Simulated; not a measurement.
Results of a calculation; reference values are marked as such.
Species: Fm IV. Configuration: [Rn] 5f10 7s1 (not the ground configuration). Code: a radial shooting solver on a logarithmic mesh with Libxc functionals. Model: Dirac Kohn-Sham, PBEsol, spin-unpolarised, spherical densities, finite nucleus; open shells are shared between the two j in proportion to 2j + 1; Fermi nuclear charge, rms radius 5.89 fm (estimated from 0.836 A^(1/3) + 0.57 fm).

Spin-orbit splittings of the eigenvalues, e(l+1/2) - e(l-1/2), with zeta = 2 splitting/(2l+1) and mean radii in bohr:

shell,occ.,splitting (eV),zeta (eV),<r> j=l-1/2,<r> j=l+1/2
2p,6,5843,3895,0.03951,0.05089
3p,6,1375,916.9,0.1209,0.1412
3d,10,264.4,105.7,0.1211,0.1270
4p,6,373.5,249.0,0.2760,0.3148
4d,10,66.32,26.53,0.3085,0.3196
4f,14,18.43,5.265,0.3022,0.3075
5p,6,97.17,64.78,0.5836,0.6646
5d,10,14.46,5.783,0.7251,0.7524
5f,10,2.196,0.6273,1.017,1.044
6p,6,16.62,11.08,1.349,1.582

Run time: the run behind this took 0.21 s of wall time on one thread (processor not recorded).
